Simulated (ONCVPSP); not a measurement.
# Logarithmic derivatives: Al (Z = 13), ONCV

aluminium (Al), optimised norm-conserving Vanderbilt (ONCV), made with ONCVPSP 4.0.1 (PBE, scalar-relativistic). Core [Ne], reference 3s2 3p1. Waves: 3s: rc 2.30 bohr, ncon 3, nbas 8, qcut 3.3 1/bohr, 2 projectors, debl 3.9 Ha; 3p: rc 1.90 bohr, ncon 3, nbas 6, qcut 5 1/bohr, local. Local part: the p channel. Core correction: Teter function, fcfact 1.75, rcfact 1.7.

The phase is arctan(r·R′/R) of the radial function R(r), unwrapped; energies in Ha, scanned from -2 to 5 Ha. A pole is an energy at which the radial function vanishes at the test radius. The pseudo phase is shifted by a multiple of π to meet the all-electron one at the reference energy, and phase errors are pseudo minus all-electron; the curves can meet again beyond the range given. Levels narrower than the energy grid can be missing from the lists of poles.

```
channel  radius (bohr)  reference energy (Ha)  poles, all-electron  poles, pseudo  unbroken range about the reference energy with phases within 0.05 rad  phase error 1 Ha above the reference energy (rad)
      s           2.33                  -0.28                 0.72     0.70, 4.78                                                              below 1.9                                             -0.005
      p           1.93                  -0.10                 2.17           1.93                                                              below 2.3                                             -0.017
```

Phases in the s channel:

| E (Ha) | all-electron | pseudo |
| --- | --- | --- |
| -1.98 | 1.229 | 1.228 |
| -1.62 | 1.153 | 1.152 |
| -1.26 | 1.012 | 1.010 |
| -0.90 | 0.670 | 0.666 |
| -0.54 | -0.280 | -0.281 |
| -0.18 | -1.096 | -1.096 |
| 0.18 | -1.384 | -1.386 |
| 0.54 | -1.522 | -1.526 |
| 0.90 | -1.616 | -1.623 |
| 1.26 | -1.703 | -1.717 |
| 1.62 | -1.816 | -1.843 |
| 1.98 | -2.029 | -2.093 |
| 2.34 | -2.683 | -2.875 |
| 2.70 | -3.905 | -3.980 |
| 3.06 | -4.334 | -4.345 |
| 3.42 | -4.487 | -4.487 |
| 3.78 | -4.566 | -4.566 |
| 4.14 | -4.616 | -4.621 |
| 4.50 | -4.653 | -4.669 |
| 4.86 | -4.683 | -4.730 |

Run time: the ONCVPSP run behind this needed 2 s of wall time on one thread (processor not recorded).
